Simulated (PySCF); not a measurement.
CrSeF4 (singlet state).
Z-matrix (Å and degrees, PBE0-D3(BJ)/def2-SVP geometry), rows numbered from 1:
```
Cr
Se  1  2.0705
F   1  1.7118  2  104.37
F   1  1.7115  2  104.49  3   -89.98
F   1  1.7119  2  104.43  3   179.97
F   1  1.7114  2  104.47  3    89.92
```

The closed-shell ground state was solved at several levels (PySCF, density fitting, gas phase). The calculation is non-relativistic and has no spin–orbit coupling, an omission that weighs most on selenium.

| level | basis functions | total energy (Eh) | HOMO (eV) | LUMO (eV) | gap (eV) | dipole (D) |
| --- | --- | --- | --- | --- | --- | --- |
| PBE0/pcSseg-1 (pcSseg-2 on Cr) | 182 | -3844.3222 | -9.46 | -5.68 | 3.78 | 3.47 |
| PBE/pcSseg-1 (pcSseg-2 on Cr) | 182 | -3844.3695 | -8.00 | -6.49 | 1.51 | 2.68 |
| B3LYP/def2-SVPD | 167 | -3844.7932 | -9.29 | -6.11 | 3.18 | 3.90 |
| PBE/pcJ-1 (pcSseg-1 on Cr, pcSseg-1 on Se) | 194 | -3844.2414 | -8.02 | -6.56 | 1.46 | 2.90 |

Question: Estimate the row for B3LYP/pcSseg-1 (pcSseg-2 on Cr), a basis of 182 functions; the other rows only guide the guess.

Answer: Total energy -3845.2881 Eh, HOMO -9.18 eV, LUMO -5.90 eV, gap 3.28 eV, dipole 3.47 D.

Question: Over all these levels, which gives the widest orbital gap and which the narrowest?

Answer: PBE0/pcSseg-1 (pcSseg-2 on Cr) (global hybrid, 25 % exact exchange) has the widest, 3.78 eV, and PBE/pcJ-1 (pcSseg-1 on Cr, pcSseg-1 on Se) (GGA) the narrowest, 1.46 eV. Functional and basis both differ between the two, so the spread mixes both effects.

Question: In the pcSseg-1 (pcSseg-2 on Cr) basis, how does the gap go with the fixed share of exact exchange?

Answer: PBE (0 %) 1.51 eV; B3LYP (20 %) 3.28 eV; PBE0 (25 %) 3.78 eV. Each rise in the share widens the gap here.

Question: How far do the dipole and the HOMO energy spread over the levels?

Answer: The dipole runs from 2.68 to 3.90 D (mean 3.28 D) and the HOMO from -9.46 to -8.00 eV.

Cost: 5 timed runs behind this (inputs of 6 atoms) needed 45 s to 8.5 min of wall time each (median 72 s), on one thread of AMD EPYC. For example: B3LYP/pcSseg-1 Cr:pcSseg-2 NMR shielding, 45 s; TDDFT B3LYP/def2-SVPD, 63 s; PBE0/pcSseg-1 Cr:pcSseg-2 NMR shielding, 72 s; PBE/pcSseg-1 Cr:pcSseg-2 NMR shielding, 3.7 min. The times give a sense of scale, and aren't a controlled comparison. The hosts were shared with other jobs.
